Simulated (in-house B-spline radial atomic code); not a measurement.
Cm II (Cm+) is squeezed into an impenetrable sphere of radius R (the orbitals vanish at R). Level of theory: Dirac-Hartree-Fock, average of configuration, Fermi nucleus of rms radius 5.81532 fm; calculated with an all-electron radial atomic-structure program (B-spline basis).

Energies in eV above the free ion in [Rn] 5f7 7s2:

| R (bohr) | highest level (eV) | [Rn] 5f7 7s2 | [Xe] 4f14 5d9 5f8 6s2 6p6 7s2 | [Xe] 4f14 5d10 5f7 6s2 6p5 6f1 7s2 |
| --- | --- | --- | --- | --- |
| 8.39 | -12 | 0.09656 | 121.3 | 38.34 |
| 5.53 | -10 | 3.176 | 124.3 | 46.93 |
| 5.02 | -8.53 | 5.828 | 126.9 | 52.08 |
| 3.91 | 0.526 | 24.11 | 144.9 | 80.96 |
| 3.51 | 8.82 | 43.05 | 163.6 | 107.1 |
| 3.15 | 21.9 | 76.11 | 196.3 | 149.5 |
| 2.6 | 64.2 | 202.6 | 322 | 299.8 |
| 2.1 | 162 | 569.2 | 689.4 | 706.3 |
| 1.98 | 203 | 748.9 | 870 | 899.6 |
| 1.29 | 900 | 4955 | 5106 | 5221 |

Does [Xe] 4f14 5d9 5f8 6s2 6p6 7s2 fall below [Rn] 5f7 7s2 under compression?

No, it stays above over the whole range.

Does [Xe] 4f14 5d10 5f7 6s2 6p5 6f1 7s2 fall below [Rn] 5f7 7s2 under compression?

No, it stays above over the whole range.

The highest level is first positive in the row R = 3.91 bohr, pushed up by confinement above the zero of the free ion's potential. Each configuration is held fixed and needn't be the lowest in the sphere.

Time and hardware: 31 timed runs behind this took 0.83 to 2.5 s of wall time each (median 1 s), on one thread (processor not recorded).
